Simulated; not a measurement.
Geometry (Å), basis def2-TZVPD:
```xyz
1

Tl     0.00000     0.00000     0.00000
```

Output of a run of the program:

```
Functional definition: PBE0
integrals: 0.01 GiB planned
514 factors; their error is unknown
mean field: 0.13 GiB planned
mean field evaluation 1: about -4692.4852 eV, gradient 1.9e1 eV
mean field evaluation 2: about -4692.6750 eV, gradient 1.9e1 eV
mean field evaluation 4: about -4693.5219 eV, gradient 1.5e-1 eV
mean field evaluation 8: about -4693.5705 eV, gradient 1.0e-3 eV
mean field evaluation 16: about -4693.5705 eV, gradient 1.0e-1 eV
mean field evaluation 32: about -4693.5705 eV, gradient 4.0e-6 eV
mean field -4693.57054267 eV, -172.4855360268 hartree, gradient 5.1e-5 eV, S^2 0.000000; 3 other end points of the search recorded, 0 dependent functions left out
reference -4693.57055905 eV, -172.4855366286 hartree; 11, 11 occupied and 45, 45 virtual orbitals, 514 factors
Total energy: -4693.57055905 eV, -172.4855366286 hartree
```

### Question
Write an input that produces this run.

### Answer
The run is Tl⁻ as a restricted closed-shell singlet, with both 6p electrons in one orbital. This is not the anion's ground state: the lowest term of 6p² is the triplet ³P, which was not tried here. The input is not unique; one that fits is 
Input:
```yaml
crystal:
  periodic: [false, false, false]
  atoms:
    - {symbol: Tl, position_ang: [0.00000000, 0.00000000, 0.00000000]}
basis:
  gaussian:
    orbitals: def2-TZVPD
hamiltonian:
  xc: {name: PBE0}
total_charge: -1
scf: {lower_state_search: full}
```
